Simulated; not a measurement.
Consider the hydrogenolysis of a C–F bond: `[NH2][Zn][CH2]F` + H₂ → `[CH3][Zn][NH2]` + H–F.

Computed with an electronic-structure code on PBE0-D4/def2-TZVP structures; ΔE is electronic, products minus reactants. CCSD(T)/CBS is the MP2 limit (def2-TZVPP, def2-QZVPP) plus CCSD(T) − MP2 in def2-TZVPP, frozen cores. This one scheme is used for every species. DFT in def2-TZVPP. B3LYP here is the variant with VWN-RPA as its local correlation; programs differ in this. HSE06 is defined as in plane-wave codes. Scalar relativity is left out up to krypton. One conformer a species, not always the lowest.

| level | ΔE (kJ/mol) | difference from CCSD(T)/CBS |
| --- | --- | --- |
| LDA (SPW92) | -129.9 | 12.1 |
| PBE-D4 | -124.8 | 17.2 |
| revPBE-D4 | -122.0 | 20.0 |
| BLYP-D4 | -116.1 | 25.9 |
| r2SCAN-D4 | -127.4 | 14.6 |
| B97M-V | -129.9 | 12.1 |
| PBE0-D4 | -134.8 | 7.2 |
| B3LYP-D4 | -125.2 | 16.8 |
| r2SCANh-D4 | -131.2 | 10.8 |
| r2SCAN0-D4 | -136.3 | 5.7 |
| BHLYP-D4 | -132.5 | 9.5 |
| CAM-B3LYP-D4 | -127.1 | 14.9 |
| ωB97X-V | -126.6 | 15.4 |
| ωB97M-V | -130.6 | 11.4 |
| B2PLYP | -133.6 | 8.4 |
| PBE-QIDH | -144.0 | -2.0 |
| PBE | -125.6 | 16.4 |
| r2SCAN | -127.6 | 14.4 |
| PBE0 | -135.4 | 6.6 |
| B3LYP | -126.5 | 15.5 |
| r2SCANh | -131.4 | 10.6 |
| r2SCAN0 | -136.5 | 5.5 |
| HSE06 | -135.4 | 6.6 |
| BHLYP | -133.4 | 8.6 |
| LC-ωPBE | -134.7 | 7.3 |
| RPA@PBE/def2-TZVPP | -129.8 | 12.2 |
| HF/def2-SVP | -133.0 | 9.0 |
| CCSD/def2-SVP | -132.9 | 9.1 |
| CCSD(T)/def2-SVP | -130.7 | 11.3 |
| HF/def2-TZVPP | -135.2 | 6.8 |
| MP2/def2-TZVPP | -149.0 | -7.0 |
| SCS-MP2/def2-TZVPP | -140.8 | 1.2 |
| CCSD/def2-TZVPP | -141.8 | 0.2 |
| CCSD(T)/def2-TZVPP | -140.2 | 1.8 |
| HF/def2-QZVPP | -135.3 | 6.7 |
| MP2/def2-QZVPP | -150.0 | -8.0 |
| SCS-MP2/def2-QZVPP | -142.2 | -0.2 |
| HF/CBS(def2) | -135.3 | 6.7 |
| MP2/CBS(def2) | -150.8 | -8.8 |
| CCSD/CBS(def2) | -143.6 | -1.6 |
| CCSD(T)/CBS | -142.0 | 0 |

Largest T1 diagnostic among the species: 0.015.

From BLYP to BHLYP (50 % exact exchange), in def2-TZVPP and without D4, ΔE moves by −15.6 kJ/mol. In def2-TZVPP, CCSD(T) changes the Hartree–Fock value by −5.0 kJ/mol (the triples alone add +1.6 kJ/mol) and MP2 by −13.7 kJ/mol. At CCSD(T), def2-SVP lies +11.3 kJ/mol from the extrapolated value and def2-TZVPP +1.8 kJ/mol.

Wall times of runs on species here (2 to 8 atoms): CCSD(T)/def2-SVP single point (2 runs), 0.1 to 0.15 s each on 2 threads; BLYP-D4/def2-TZVPP single point (4 runs), 0.1 to 2.2 s each on 2 to 4 threads; BHLYP-D4/def2-TZVPP single point (4 runs), 0.1 to 3.8 s each on 2 to 4 threads; r2SCAN0-D4/def2-TZVPP single point (4 runs), 0.15 to 6.5 s each on 2 to 4 threads; LC-wPBE/def2-TZVPP single point (2 runs), 1.2 to 2.9 s each on 2 to 4 threads; PBE0-D4/def2-TZVP vibrational analysis (4 runs), 0.15 s to 2 min each on 2 to 4 threads. The processor was Arm Neoverse V2 (where recorded). Some hosts were shared with other jobs. The program was a development build.
